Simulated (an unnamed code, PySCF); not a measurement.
Gas-phase reaction (SMILES): C=CCB(C)C [dimethyl(prop-2-enyl)borane] + F (HF) → CB(C)F [fluoro(dimethyl)borane] + C=CC [prop-1-ene]; hydrogen fluoride cleaves one B-C bond, a model of a ligand-exchange step.

Structures are relaxed separately at B3LYP-D3(BJ)/def2-TZVP in the unnamed code, one conformer each, not searched for the lowest. Cores are frozen in the correlated levels unless marked. Spin-orbit coupling is left out. Non-relativistic. Basis-set limits of correlation are two-point, X^-3; Hartree-Fock from the larger set. [CCSD(T)-MP2]/basis is that difference in the basis named. Thermal terms are rigid-rotor harmonic-oscillator values from B3LYP-D3(BJ) frequencies (unnamed code or PySCF) at 298.15 K and 1 atm. 1 Eh = 627.5095 kcal/mol.

| species | E, RI-MP2/CBS(aug-cc-pVTZ,aug-cc-pVQZ)+[CCSD(T)-MP2]/aug-cc-pVTZ (unnamed code) (Eh) | E, r2SCAN-D4/def2-TZVPD (unnamed code + dftd4) (Eh) | H - E (Eh) |
|---|---|---|---|
| C=CCB(C)C | -221.67548 | -221.93014 | 0.15675 |
| F (HF) | -100.39388 | -100.44728 | 0.01259 |
| CB(C)F | -204.38178 | -204.56695 | 0.08606 |
| C=CC | -117.74462 | -117.86977 | 0.08449 |

Problem. Work out ΔE and ΔH at 298.15 K at the first level, then ΔH at the second.

Solution. 
1. ΔE = [(-204.38178) + (-117.74462)] - [(-221.67548) + (-100.39388)] = -0.05704 Eh = -35.8 kcal/mol at RI-MP2/CBS(aug-cc-pVTZ,aug-cc-pVQZ)+[CCSD(T)-MP2]/aug-cc-pVTZ.
2. The terms H - E add up to 0.00121 Eh, so ΔH = (-0.05704 + (0.00121))×627.5095 = -35.0 kcal/mol.
3. At r2SCAN-D4/def2-TZVPD the same steps give ΔE = -37.2 and ΔH = -36.5 kcal/mol, a shift of -1.4 from the first level (taken before rounding).
4. These values are not checked against measurement here, since the tables used lack a sound gas-phase enthalpy of formation for at least one species.
